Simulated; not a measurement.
Someone proposes this structure and relaxes it. Pb2Cl4, start arrangement: trans-bent.

```xyz
6

Pb     0.0000     0.0000    -1.4600
Pb     0.0000     0.0000     1.4600
Cl    -1.3640     1.8848    -2.3280
Cl    -1.3640    -1.8848    -2.3280
Cl     1.3640     1.8848     2.3280
Cl     1.3640    -1.8848     2.3280
```
Charge 0, spin multiplicity 1.

Question: Where does a relaxation with PBE0-D3(BJ)/def2-TZVP with def2 ECPs, restricted take it?

Answer: After 20 energy evaluations the energy has fallen by 25.1 kcal/mol and the atoms rearrange to a network that is three-dimensional, 8 bonds (4 Cl with 2 neighbours, 2 Pb with 4 neighbours). Against the start: No longer counted as bonds: Pb1–Pb2 (2.92 → 3.17 Å). Newly counted as bonds: Pb1–Cl5 (4.45 → 2.76 Å), Pb1–Cl6 (4.45 → 2.76 Å), Pb2–Cl3 (4.45 → 2.76 Å), Pb2–Cl4 (4.45 → 2.76 Å). The end point (D4h): minimum.

Final geometry:
```xyz
6

Pb     1.0348     0.0000    -1.2024
Pb    -1.0348     0.0000     1.2024
Cl    -1.2145     1.5992    -1.0404
Cl    -1.2145    -1.5992    -1.0404
Cl     1.2145     1.5992     1.0404
Cl     1.2145    -1.5992     1.0404
```

Another start of this set ends 18.3 kcal/mol lower at this level (three-dimensional, 6 bonds (2 Cl with 1 neighbour, 2 Cl with 2 neighbours, 2 Pb with 3 neighbours); Cs). Spin–orbit coupling is left out, which matters for heavy atoms. Bonds are judged by distance (1.2 times the sum of covalent radii, 1.32 for bridging hydrogen, 1.5 where pieces are held stiffly; atoms across a flat four-ring of two O, N, S or halogen bridges, and doubly bridged s-block atoms, are not joined).
